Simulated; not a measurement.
ReC6⁻, relaxed as a singlet with RKS B3LYP-D4/def2-SVPD, starting from the GFN2-xTB geometry. Force threshold 0.02 eV/Å.

In the def2 sets Re takes a core potential; there is no spin–orbit coupling. The restricted singlet is unstable towards broken spin symmetry in Hartree–Fock (as tested in another run); at B3LYP-D4/def2-SVPD this wasn't settled. Another isomer (singlet) lies 1.84 eV lower at PBE0-D4/def2-TZVPD; other spin states weren't run for this one.

Start:

```csv
atom,x (Å),y (Å),z (Å)
Re1,-4.075,1.587,-0.284
C2,-2.308,0.902,-0.161
C3,2.485,-0.971,0.174
C4,0.093,-0.033,0.007
C5,1.260,-0.491,0.088
C6,3.660,-1.432,0.255
C7,-1.115,0.438,-0.078
```

| step | energy (eV) | largest force component (eV/Å) | SCF passes |
| --- | --- | --- | --- |
| 1 | -8340.1919 | 1.994 | 248 |
| 2 | -8340.3029 | 0.942 | 40 |
| 3 | -8340.3126 | 0.382 | 36 |
| 4 | -8340.3138 | 0.039 | 91 |
| 5 | -8340.3138 | 0.011 | 53 |

Force components are those of the run's own axes.

End:

```xyz
7

Re   -4.021    1.569   -0.280
C    -2.342    0.915   -0.163
C     2.489   -0.972    0.174
C     0.077   -0.029    0.006
C     1.257   -0.491    0.087
C     3.674   -1.435    0.256
C    -1.134    0.443   -0.079
```

By distances, no bond broke or formed. The bond that changes most is Re1–C2, from 1.90 to 1.81 Å (atoms count from 1).

No frequencies were taken in this run, so the end may be a saddle point.

Run time 71 s (4 threads of Arm Neoverse N1 on a shared host).
